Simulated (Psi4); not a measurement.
Level of theory: SAPT0/jun-cc-pVDZ, frozen core run with Psi4.

Psi4 input:

```
molecule {
0 1
F 0.69824619 -0.00000000 0.00000000
F -0.69824619 0.00000000 -0.00000000
--
0 1
F -0.16189824 -1.89336616 3.92452105
F -0.06374425 -1.28813200 2.66983050
units angstrom
symmetry c1
no_reorient
no_com
}
set basis jun-cc-pvdz
set scf_type df
set freeze_core true
energy('sapt0')
```

Part of the output:

```
    SAPT Results
  --------------------------------------------------------------------------------------------------------
    Electrostatics                 -0.07898663 [mEh]      -0.04956486 [kcal/mol]      -0.20737938 [kJ/mol]
      Elst10,r                     -0.07898663 [mEh]      -0.04956486 [kcal/mol]      -0.20737938 [kJ/mol]

    Exchange                        0.46523144 [mEh]       0.29193713 [kcal/mol]       1.22146497 [kJ/mol]
      Exch10                        0.46523144 [mEh]       0.29193713 [kcal/mol]       1.22146497 [kJ/mol]
      Exch10(S^2)                   0.46515298 [mEh]       0.29188790 [kcal/mol]       1.22125898 [kJ/mol]

    Induction                      -0.02680572 [mEh]      -0.01682084 [kcal/mol]      -0.07037840 [kJ/mol]
      Ind20,r                      -0.08786209 [mEh]      -0.05513429 [kcal/mol]      -0.23068187 [kJ/mol]
      Exch-Ind20,r                  0.08481578 [mEh]       0.05322270 [kcal/mol]       0.22268379 [kJ/mol]
      delta HF,r (2)               -0.02375941 [mEh]      -0.01490925 [kcal/mol]      -0.06238032 [kJ/mol]

    Dispersion                     -0.33359038 [mEh]      -0.20933112 [kcal/mol]      -0.87584143 [kJ/mol]
      Disp20                       -0.35122507 [mEh]      -0.22039706 [kcal/mol]      -0.92214129 [kJ/mol]
      Exch-Disp20                   0.01763469 [mEh]       0.01106593 [kcal/mol]       0.04629986 [kJ/mol]
      Disp20 (SS)                  -0.17561253 [mEh]      -0.11019853 [kcal/mol]      -0.46107064 [kJ/mol]
      Disp20 (OS)                  -0.17561253 [mEh]      -0.11019853 [kcal/mol]      -0.46107064 [kJ/mol]
      Exch-Disp20 (SS)              0.00796465 [mEh]       0.00499789 [kcal/mol]       0.02091119 [kJ/mol]
      Exch-Disp20 (OS)              0.00967004 [mEh]       0.00606804 [kcal/mol]       0.02538867 [kJ/mol]

  Total HF                          0.35943908 [mEh]       0.22555143 [kcal/mol]       0.94370718 [kJ/mol]
  Total SAPT0                       0.02584870 [mEh]       0.01622031 [kcal/mol]       0.06786576 [kJ/mol]
```
